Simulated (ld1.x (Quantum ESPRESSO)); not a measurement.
# Sn: ultrasoft pseudisation with LDA (PZ), scalar-relativistic reference atom.

| Property | Result |
| --- | --- |
| Element | tin (Sn) |
| Generator | ld1.x (Quantum ESPRESSO) 7.5 |
| Type | ultrasoft |
| Functional | LDA (PZ) |
| Relativity | scalar-relativistic |
| Frozen core | [Kr] |
| Valence charge | 14 |
| Reference configuration | 4d10 5s2 5p1 (charge +1) |
| Partial waves | 5s (bound): rcut 1.95, rcutus 2.15 bohr; 5s channel at 4.05 Ry: rcut 1.95, rcutus 2.15 bohr; 5p (bound): rcut 1.45, rcutus 1.70 bohr; 5p channel at 0.3 Ry: rcut 1.45, rcutus 1.70 bohr; 4d (bound): rcut 1.20, rcutus 1.50 bohr; 4d channel at -0.2 Ry: rcut 1.20, rcutus 1.50 bohr |
| Local potential | all-electron potential smoothed inside 1.65 bohr (lloc = -2) |
| Core correction | a·sin(br)/r model core inside 0.95 bohr |
| Augmentation charge | built from norm-conserving waves at rcut, not smoothed further |

All-electron outer shells of the reference configuration (LDA (PZ), scalar-relativistic, ld1.x):

| shell | level (eV) | outermost node (bohr) | outermost maximum (bohr) |
| --- | --- | --- | --- |
| 4p | -97.62 | 0.41 | 0.79 |
| 4d | -33.93 | 0.39 | 0.88 |
| 5s | -18.16 | 0.98 | 1.97 |
| 5p | -10.53 | 1.08 | 2.40 |

**Question.** Does this generation succeed?

**Answer.** No. ld1.x (Quantum ESPRESSO) 7.5 stopped with "run_pseudo: Errors in PS-KS equation": the pseudo-atom solver did not find the valence states with the expected number of nodes, which is the usual sign of a ghost state. Before that it printed "Warning: n=2, l=1 expected 0 nodes, found 1".

Run time: the run behind this lasted 0.65 s of wall time on one thread (processor not recorded).
